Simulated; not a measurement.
`Cl[BH][ZnH]` + `N[SiH2]CF` → `N[SiH2]CBCl` + `[F][ZnH]`  (redistribution)

Program: an electronic-structure code. Geometries: PBE0-D4/def2-TZVP. ΔE: electronic, gas phase. CBS: MP2 limit from def2 TZ/QZ plus the TZ coupled-cluster correction, frozen cores. Scalar relativity is left out up to krypton. Each species was taken in one conformer, which may not be the lowest.

```json
{"species": "`Cl[BH][ZnH]`", "HF/CBS(def2) energy (Eh)": "-2263.22387"}
{"species": "`N[SiH2]CF`", "HF/CBS(def2) energy (Eh)": "-484.31752"}
{"species": "`N[SiH2]CBCl`", "HF/CBS(def2) energy (Eh)": "-869.69548"}
{"species": "`[F][ZnH]`", "HF/CBS(def2) energy (Eh)": "-1877.94090"}
```

(1) Work out ΔE.

Largest T1 diagnostic among the species: 0.018.

Answers

(1) ΔE = (-869.69548) + (-1877.94090) − (-2263.22387) − (-484.31752) = -0.09499 Eh = -2.58 eV. CCSD(T)/CBS gives -2.67 eV.

From PBE to PBE0 (25 % exact exchange), in def2-TZVPP and without D4, ΔE moves by −0.05 eV. The D4 term adds −0.07 eV with B3LYP and −0.04 eV with PBE0; it sums over pairs of atoms, weighted by their polarisabilities, and B3LYP, whose exchange is more repulsive, gets the larger term. In def2-TZVPP, CCSD(T) changes the Hartree–Fock value by −0.08 eV (the triples alone add −0.01 eV) and MP2 changes it by −0.26 eV.

B3LYP here is the variant with VWN-RPA as its local correlation; programs differ in this.

Wall times of runs on species here (3 to 12 atoms): PBE0-D4/def2-TZVPP single point (4 runs), 0.81 to 2.9 s each; CCSD(T)/def2-TZVPP single point (2 runs), 99 s to 1.7 min each. They ran on 2 to 4 threads of various AMD EPYC, Arm Neoverse and Intel Xeon processors. The hosts were shared, and the program was a development build.
